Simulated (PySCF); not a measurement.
Someone meant to run PBE/6-31G* run with PySCF on C2H3BF2, singlet, geometry from GFN2-xTB.

The PySCF input:
```python
from pyscf import gto, scf, dft

mol = gto.Mole()
mol.atom = '''
    B    -0.071047   -0.020907    0.505902
    F    -0.438169   -0.687479    1.584120
    F     0.326608    1.214238    0.749074
    C    -0.104421   -0.634744   -0.917439
    C     0.264329    0.031348   -2.009890
    H    -0.445875   -1.656961   -1.020751
    H     0.235439   -0.409622   -2.993419
    H     0.610265    1.050660   -1.950103
'''
mol.basis = '6-31g*'
mol.charge = 0
mol.spin = 0
mol.verbose = 4
mol.build()

mf = dft.RKS(mol)
mf.xc = ',pbe'
mf.kernel()
```

What the program printed (banner, timings and long lists left out):

```
PySCF version 2.14.0

[INPUT] verbose = 4
[INPUT] num. atoms = 8
[INPUT] num. electrons = 38
[INPUT] charge = 0
[INPUT] spin (= nelec alpha-beta = 2S) = 0
[INPUT] symmetry False subgroup None
[INPUT] Mole.unit = angstrom
[INPUT] Symbol           X                Y                Z      unit          X                Y                Z       unit  Magmom
[INPUT]  1 B     -0.071047000000  -0.020907000000   0.505902000000 AA   -0.134259371972  -0.039508504086   0.956016225870 Bohr   0.0
[INPUT]  2 F     -0.438169000000  -0.687479000000   1.584120000000 AA   -0.828019406275  -1.299147026390   2.993552948446 Bohr   0.0
[INPUT]  3 F      0.326608000000   1.214238000000   0.749074000000 AA    0.617199670092   2.294577270040   1.415544707032 Bohr   0.0
[INPUT]  4 C     -0.104421000000  -0.634744000000  -0.917439000000 AA   -0.197327091653  -1.199492319211  -1.733708445995 Bohr   0.0
[INPUT]  5 C      0.264329000000   0.031348000000  -2.009890000000 AA    0.499509416780   0.059239134553  -3.798141640502 Bohr   0.0
[INPUT]  6 H     -0.445875000000  -1.656961000000  -1.020751000000 AA   -0.842581635790  -3.131202489085  -1.928939831376 Bohr   0.0
[INPUT]  7 H      0.235439000000  -0.409622000000  -2.993419000000 AA    0.444915229041  -0.774073394597  -5.656742086069 Bohr   0.0
[INPUT]  8 H      0.610265000000   1.050660000000  -1.950103000000 AA    1.153233713408   1.985459650036  -3.685160584693 Bohr   0.0

nuclear repulsion = 151.169112094932
number of shells = 36
number of NR pGTOs = 147
number of NR cGTOs = 76
basis = 6-31g*
ecp = {}

******** <class 'pyscf.dft.rks.RKS'> ********
method = RKS
initial guess = minao
damping factor = 0
level_shift factor = 0
DIIS = <class 'pyscf.scf.diis.CDIIS'>
diis_start_cycle = 1
diis_space = 8
diis_damp = 0
SCF conv_tol = 1e-09
SCF conv_tol_grad = None
SCF max_cycles = 50
direct_scf = True
direct_scf_tol = 1e-13
XC library pyscf.dft.libxc version 7.1.2
    S. Lehtola, C. Steigemann, M. J. T. Oliveira, and M. A. L. Marques,  SoftwareX 7, 1–5 (2018)
XC functionals = ,pbe
    J. P. Perdew, K. Burke, and M. Ernzerhof,  Phys. Rev. Lett. 77, 3865 (1996)
    J. P. Perdew, K. Burke, and M. Ernzerhof,  Phys. Rev. Lett. 78, 1396 (1997)
radial grids:
    Treutler-Ahlrichs [JCP 102, 346 (1995); DOI:10.1063/1.469408] (M4) radial grids

becke partition: Becke, JCP 88, 2547 (1988); DOI:10.1063/1.454033
pruning grids: <function nwchem_prune>
grids dens level: 3
symmetrized grids: False
atomic radii adjust function: <function treutler_atomic_radii_adjust>
small_rho_cutoff = 0
Set gradient conv threshold to 3.16228e-05
Initial guess from minao.
tot grids = 100232
init E= -267.549896230686
  HOMO = 0.273345649417376  LUMO = 0.301490556653668  gap/eV = 0.76586
cycle= 1 E= -265.896512133358  delta_E= 1.65  |g|= 3.31  |ddm|= 9.35
  HOMO = 0.0287863332752782  LUMO = 0.105399201480429  gap/eV = 2.08474
cycle= 2 E= -262.993769170257  delta_E=  2.9  |g|= 5.42  |ddm|= 10.2
  HOMO = 0.0248427379206611  LUMO = 0.179138039613722  gap/eV = 4.19859
cycle= 3 E= -267.696905515595  delta_E= -4.7  |g|= 0.487  |ddm|= 3.15
  HOMO = 0.0787330350462434  LUMO = 0.227163158695177  gap/eV = 4.03899
cycle= 4 E= -267.698137107579  delta_E= -0.00123  |g|= 0.506  |ddm|= 1.31
  HOMO = 0.0668258905779372  LUMO = 0.207073931630744  gap/eV = 3.81634
cycle= 5 E= -267.750035290114  delta_E= -0.0519  |g|= 0.175  |ddm|= 0.683
  HOMO = 0.0644078739122462  LUMO = 0.202879551218718  gap/eV = 3.76801
cycle= 6 E= -267.754419942739  delta_E= -0.00438  |g|= 0.0811  |ddm|= 0.241
  HOMO = 0.060880897373099  LUMO = 0.206219909918568  gap/eV = 3.95488
cycle= 7 E= -267.755699150031  delta_E= -0.00128  |g|= 0.0233  |ddm|= 0.113
  HOMO = 0.0617007864838004  LUMO = 0.206331465130893  gap/eV = 3.93560
cycle= 8 E= -267.755833108533  delta_E= -0.000134  |g|= 0.00639  |ddm|= 0.0318
  HOMO = 0.0612208276985213  LUMO = 0.205969484961543  gap/eV = 3.93881
cycle= 9 E= -267.755843079377  delta_E= -9.97e-06  |g|= 0.00102  |ddm|= 0.00853
  HOMO = 0.061276537043383  LUMO = 0.206018115836646  gap/eV = 3.93862
cycle= 10 E= -267.755843278257  delta_E= -1.99e-07  |g|= 0.000338  |ddm|= 0.00144
  HOMO = 0.0612502320019455  LUMO = 0.206009590090509  gap/eV = 3.93910
cycle= 11 E= -267.755843308746  delta_E= -3.05e-08  |g|= 8.16e-05  |ddm|= 0.000569
  HOMO = 0.0612491368952739  LUMO = 0.206012993336187  gap/eV = 3.93923
cycle= 12 E= -267.755843310457  delta_E= -1.71e-09  |g|= 6.1e-06  |ddm|= 0.000134
  HOMO = 0.0612484922009675  LUMO = 0.206012861802556  gap/eV = 3.93924
cycle= 13 E= -267.755843310465  delta_E= -7.62e-12  |g|= 5.27e-06  |ddm|= 2.44e-05
  HOMO = 0.0612497297201093  LUMO = 0.206013289610796  gap/eV = 3.93922
Extra cycle  E= -267.755843310434  delta_E= 3.05e-11  |g|= 1.38e-05  |ddm|= 2.67e-05
converged SCF energy = -267.755843310434
```

Problem. Why isn't this the intended calculation, and what should change?

Solution. A comma was put ahead of the name, which keeps the correlation part alone. The run ends without an error, but with the wrong result: -267.75584 Eh against -302.30527 Eh for the correct input (34.55 Eh). Signs: functional in use ,pbe in place of pbe. Mend: 'pbe'.
```diff
 mf = dft.RKS(mol)
-mf.xc = ',pbe'
+mf.xc = 'pbe'
 mf.kernel()
```
